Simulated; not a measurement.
`CCC(=O)CC(C)=O` + `O[CH2][GaH2]` → `CO[CH2][GaH2]` + `CC(=O)CC(C)=O`  (substitution at a C–C bond)

Computed with an electronic-structure code on PBE0-D4/def2-TZVP structures; ΔE is electronic, products minus reactants. CCSD(T)/CBS adds triple-zeta CCSD(T) − MP2 to the extrapolated MP2 energy (def2 sets, frozen cores). For Ga outer-core shells are correlated without core-valence functions, which leaves a few kJ/mol of doubt a bond. Scalar relativity is left out up to krypton. Each species was taken in one conformer, which may not be the lowest.

```csv
species,MP2/CBS(def2) energy (Eh)
`CCC(=O)CC(C)=O`,-384.56815
`O[CH2][GaH2]`,-2040.08543
`CO[CH2][GaH2]`,-2079.31364
`CC(=O)CC(C)=O`,-345.32394
```

**Question.** Work out ΔE.

**Answer.** ΔE = (-2079.31364) + (-345.32394) − (-384.56815) − (-2040.08543) = 0.01600 Eh = +42.0 kJ/mol. CCSD(T)/CBS gives +38.9 kJ/mol.

Largest T1 diagnostic among the species: 0.015.

In def2-TZVPP, CCSD(T) changes the Hartree–Fock value by +7.2 kJ/mol (the triples alone add −0.1 kJ/mol) and MP2 changes it by +10.3 kJ/mol. From PBE to PBE0 (25 % exact exchange), in def2-TZVPP and without D4, ΔE moves by +3.2 kJ/mol.

Wall-clock times of runs on species here: PBE0-D4/def2-TZVP vibrational analysis (3 runs), 64 s to 3.7 min each. They ran on 2 to 8 threads of Arm Neoverse V1 or Intel Xeon Platinum 8488C. Shared hosts; development build.
